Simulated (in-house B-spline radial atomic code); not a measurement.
Ionisation energies with and without relativity, with size and susceptibility from the Dirac run. Dirac energy differences include first-order Breit, QED and recoil terms. NIST's values go from ground level to ground level; the uncertainty of those that are theory runs from under 0.1 % in few-electron ions to several per cent in heavy many-electron ones. Computed with a B-spline radial code for spherical atoms: non-relativistic Hartree-Fock and Dirac-Hartree-Fock, averages of the configuration (point nuclei without relativity, finite nuclei with it).

For ions that NIST doesn't list, the configuration is carried over from the isoelectronic series.

```json
{"ion": "Li", "configuration": "[He] 2s1", "configuration after": "1s2", "ionisation non-relativistic (eV)": "5.342", "ionisation Dirac Breit and QED (eV)": "5.342", "tabulated value (eV)": "5.391715", "tabulated kind": "measured", "radius at density 0.001 (bohr)": "4.169", "diamagnetic susceptibility (10⁻⁶ cm³/mol)": "-14.754"}
{"ion": "S", "configuration": "[Ne] 3s2 3p4", "configuration after": "[Ne] 3s2 3p3", "ionisation non-relativistic (eV)": "10.694", "ionisation Dirac Breit and QED (eV)": "10.678", "tabulated value (eV)": "10.36001", "tabulated kind": "measured", "radius at density 0.001 (bohr)": "4.075", "diamagnetic susceptibility (10⁻⁶ cm³/mol)": "-23.21"}
{"ion": "Zn", "configuration": "[Ar] 3d10 4s2", "configuration after": "[Ar] 3d10 4s1", "ionisation non-relativistic (eV)": "?", "ionisation Dirac Breit and QED (eV)": "?", "tabulated value (eV)": "?", "tabulated kind": "measured", "radius at density 0.001 (bohr)": "?", "diamagnetic susceptibility (10⁻⁶ cm³/mol)": "?"}
{"ion": "As", "configuration": "[Ar] 3d10 4s2 4p3", "configuration after": "[Ar] 3d10 4s2 4p2", "ionisation non-relativistic (eV)": "8.391", "ionisation Dirac Breit and QED (eV)": "8.356", "tabulated value (eV)": "9.78855", "tabulated kind": "measured", "radius at density 0.001 (bohr)": "4.409", "diamagnetic susceptibility (10⁻⁶ cm³/mol)": "-32.982"}
{"ion": "Mo", "configuration": "[Kr] 4d5 5s1", "configuration after": "[Kr] 4d5", "ionisation non-relativistic (eV)": "5.337", "ionisation Dirac Breit and QED (eV)": "5.610", "tabulated value (eV)": "7.09243", "tabulated kind": "measured", "radius at density 0.001 (bohr)": "4.707", "diamagnetic susceptibility (10⁻⁶ cm³/mol)": "-46.177"}
{"ion": "Rh", "configuration": "[Kr] 4d8 5s1", "configuration after": "[Kr] 4d8", "ionisation non-relativistic (eV)": "5.712", "ionisation Dirac Breit and QED (eV)": "6.074", "tabulated value (eV)": "7.4589", "tabulated kind": "measured", "radius at density 0.001 (bohr)": "4.429", "diamagnetic susceptibility (10⁻⁶ cm³/mol)": "-41.476"}
{"ion": "Dy", "configuration": "[Xe] 4f10 6s2", "configuration after": "[Xe] 4f10 6s1", "ionisation non-relativistic (eV)": "4.624", "ionisation Dirac Breit and QED (eV)": "4.913", "tabulated value (eV)": "5.939061", "tabulated kind": "measured", "radius at density 0.001 (bohr)": "5.266", "diamagnetic susceptibility (10⁻⁶ cm³/mol)": "-65.732"}
{"ion": "Tm", "configuration": "[Xe] 4f13 6s2", "configuration after": "[Xe] 4f13 6s1", "ionisation non-relativistic (eV)": "4.746", "ionisation Dirac Breit and QED (eV)": "5.085", "tabulated value (eV)": "6.184402", "tabulated kind": "measured", "radius at density 0.001 (bohr)": "5.191", "diamagnetic susceptibility (10⁻⁶ cm³/mol)": "-62.026"}
{"ion": "Po", "configuration": "[Xe] 4f14 5d10 6s2 6p4", "configuration after": "[Xe] 4f14 5d10 6s2 6p3", "ionisation non-relativistic (eV)": "?", "ionisation Dirac Breit and QED (eV)": "?", "tabulated value (eV)": "?", "tabulated kind": "measured", "radius at density 0.001 (bohr)": "?", "diamagnetic susceptibility (10⁻⁶ cm³/mol)": "?"}
{"ion": "Lr", "configuration": "[Rn] 5f14 7s2 7p1", "configuration after": "[Rn] 5f14 7s2", "ionisation non-relativistic (eV)": "?", "ionisation Dirac Breit and QED (eV)": "?", "tabulated value (eV)": "?", "tabulated kind": "measured", "radius at density 0.001 (bohr)": "?", "diamagnetic susceptibility (10⁻⁶ cm³/mol)": "?"}
{"ion": "Rg", "configuration": "[Rn] 5f14 6d10 7s1", "configuration after": "[Rn] 5f14 6d9 7s1", "ionisation non-relativistic (eV)": "12.372", "ionisation Dirac Breit and QED (eV)": "9.283", "tabulated value (eV)": "-", "tabulated kind": "-", "radius at density 0.001 (bohr)": "4.34", "diamagnetic susceptibility (10⁻⁶ cm³/mol)": "-61.602"}
```

(1) Fill in the row of Zn.

(2) Fill in the row of Po.

(3) Fill in the row of Lr.

Results:

(1) ionisation non-relativistic (eV): 7.635; ionisation Dirac Breit and QED (eV): 7.786; tabulated value (eV): 9.394197; radius at density 0.001 (bohr): 4.313; diamagnetic susceptibility (10⁻⁶ cm³/mol): -27.234.

(2) ionisation non-relativistic (eV): 8.532; ionisation Dirac Breit and QED (eV): 8.576; tabulated value (eV): 8.41807; radius at density 0.001 (bohr): 4.748; diamagnetic susceptibility (10⁻⁶ cm³/mol): -60.791.

(3) ionisation non-relativistic (eV): 4.023; ionisation Dirac Breit and QED (eV): 3.743; tabulated value (eV): 4.96; radius at density 0.001 (bohr): 5.359; diamagnetic susceptibility (10⁻⁶ cm³/mol): -84.421.

Run times: 44 timed runs behind this needed 0.02 to 3.8 s of wall time each (median 0.24 s), on one thread (processor not recorded).
